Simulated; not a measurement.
Input (RPA@PBE/cc-pVTZ):

Input:
```yaml
crystal:
  periodic: [false, false, false]
  atoms:
    - {symbol: C, position_ang: [-2.71302908, -0.14119374, -0.34216497]}
    - {symbol: C, position_ang: [-1.32114851, 0.32373894, 0.07267569]}
    - {symbol: C, position_ang: [-0.21126310, -0.62704639, -0.42065810]}
    - {symbol: C, position_ang: [1.16182687, -0.23128882, -0.00617547]}
    - {symbol: C, position_ang: [1.86354528, 0.93366433, -0.61266889]}
    - {symbol: O, position_ang: [1.39705449, -0.47235889, 1.33476225]}
    - {symbol: H, position_ang: [-2.93160301, -1.13210544, 0.06318649]}
    - {symbol: H, position_ang: [-3.48619980, 0.54220656, 0.01426908]}
    - {symbol: H, position_ang: [-2.79977304, -0.20378634, -1.42995602]}
    - {symbol: H, position_ang: [-1.25917333, 0.39700668, 1.16106849]}
    - {symbol: H, position_ang: [-1.13605635, 1.32818361, -0.31962347]}
    - {symbol: H, position_ang: [-0.24955618, -0.68321448, -1.51266068]}
    - {symbol: H, position_ang: [-0.41898849, -1.63305529, -0.04240783]}
    - {symbol: H, position_ang: [1.50820871, 1.89600958, -0.20870487]}
    - {symbol: H, position_ang: [1.71039389, 0.95571914, -1.69218144]}
    - {symbol: H, position_ang: [2.94332876, 0.89107132, -0.43334368]}
    - {symbol: H, position_ang: [2.26339420, -0.12641007, 1.57620648]}
basis:
  gaussian:
    orbitals: cc-pVTZ
hamiltonian:
  xc: pbe
magnetization: {spin_polarized: true, initial_magnetization: 1}
correlation: {method: rpa, electrons: outside_noble_gas}
```

End of the output:

```
WARN dft: RAYON_NUM_THREADS=12 ignored (pool sized by the plan → 12); use --threads N
Functional definition: PBE
integrals: 1.16 GiB planned
1892 factors; integrals over basis functions are off by at most 1.1e-3 eV
0.43 GiB of the device are held for the grids
1.92 GiB of device memory are held for the factors and their scratch space
mean field: 2.52 GiB planned
mean field evaluation 1: about -7383.3434 eV, gradient 6.6e1 eV
mean field evaluation 2: about -7383.3316 eV, gradient 6.6e1 eV
mean field evaluation 4: about -7401.9855 eV, gradient 1.6e1 eV
mean field evaluation 8: about -7403.2660 eV, gradient 3.6e-1 eV
mean field evaluation 16: about -7403.2650 eV, gradient 4.7e-4 eV
mean field -7403.26504838 eV, -272.0649724148 hartree, gradient 2.4e-6 eV, S^2 0.752775; 0 other end points of the search recorded, 0 dependent functions left out
6 core orbitals not correlated
reference -7363.52010982 eV, -270.6043728628 hartree; 19, 18 occupied and 309, 310 virtual orbitals, 1892 factors
Total energy: -7412.90609146 eV, -272.4192742130 hartree
```
